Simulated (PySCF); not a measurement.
Compound: W(CMe)F3, C₂H₃F₃W (singlet state).
Bonds: W1–C2, W1–F7, W1–F8, W1–F9, C2–C3. Hydrogens: H4, H5, H6 on C3.

Method: PBE0-D3(BJ)/def2-SVP geometry optimisation, gas phase, def2 core potentials past Kr (PySCF 2.14.0); density fitting, grid level 1; the optimiser is geomeTRIC in internal coordinates, started from a GFN2-xTB structure with every atom displaced at random (about 0.03 Å).

Step 1: E = -12083.7806 eV
```
atom  x, y, z in Å  |  force x, y, z in eV/Å
W1      0.0453   -0.0281   -1.5581   -0.100   0.021  -3.082
C2     -0.0095    0.0017    0.1367   -0.028  -0.064   2.117
C3     -0.0386   -0.0018    1.5880    1.202   0.233   0.646
H4      0.5857    0.8408    1.9841   -0.641  -0.179  -0.139
H5     -1.0511    0.0161    1.9978   -0.214   0.132   0.136
H6      0.4913   -0.8920    1.9745   -0.256  -0.132  -0.061
F7      1.8508    0.0117   -2.0309    0.341  -0.106   0.210
F8     -0.8182    1.5331   -2.0798   -0.216   0.377   0.055
F9     -0.9231   -1.5509   -2.0380   -0.087  -0.282   0.117
```

Step 2: E = -12083.8635 eV
```
atom  x, y, z in Å  |  force x, y, z in eV/Å
W1      0.0309   -0.0111   -1.6282    0.247  -0.711   1.753
C2     -0.0016    0.0054    0.1370   -0.037   0.000  -1.266
C3     -0.0115   -0.0019    1.6058   -0.101  -0.454  -0.157
H4      0.5557    0.8378    2.0028    0.139   0.499   0.144
H5     -1.0385    0.0271    2.0194    0.173   0.012  -0.114
H6      0.4945   -0.9071    1.9880   -0.146  -0.037  -0.058
F7      1.8665   -0.0008   -2.0088   -0.040  -0.054  -0.078
F8     -0.8334    1.5538   -2.0981   -0.350   0.632  -0.198
F9     -0.9299   -1.5726   -2.0434    0.114   0.113  -0.025
```

Problem. Estimate the geometry and energy of step 3. (The exact step hangs on the optimiser's Hessian estimate; all steps are aligned on step 2, rigid shifts and turns removed.)

Solution. E = -12083.8972 eV, largest force 0.571 eV/Å
```
atom  x, y, z in Å  |  force x, y, z in eV/Å
W1      0.0336   -0.0187   -1.6102   -0.251   0.480   0.083
C2      0.0054   -0.0028    0.1306   -0.009   0.012  -0.163
C3     -0.0048   -0.0057    1.5974    0.072  -0.075  -0.014
H4      0.5517    0.8564    1.9978   -0.030   0.065  -0.011
H5     -1.0340    0.0265    1.9939    0.047   0.009  -0.034
H6      0.4859   -0.9160    1.9835   -0.060   0.003  -0.019
F7      1.8682   -0.0150   -2.0032   -0.118  -0.062  -0.011
F8     -0.8527    1.5843   -2.0847    0.263  -0.480   0.163
F9     -0.9205   -1.5784   -2.0307    0.087   0.049   0.007
```

The energy changes by -0.0337 eV. The first-order estimate −F·Δx gives -0.0851 eV and the mean of the old and new forces, exact on a quadratic surface, -0.0354 eV. The step makes an angle of 58° with the force vector and moves no atom by more than 0.039 Å.

The cost below is that of the whole optimisation. The run took 85 s on one thread of an Arm Neoverse V2, shared host, and the process peaked at 0.46 GiB of memory.
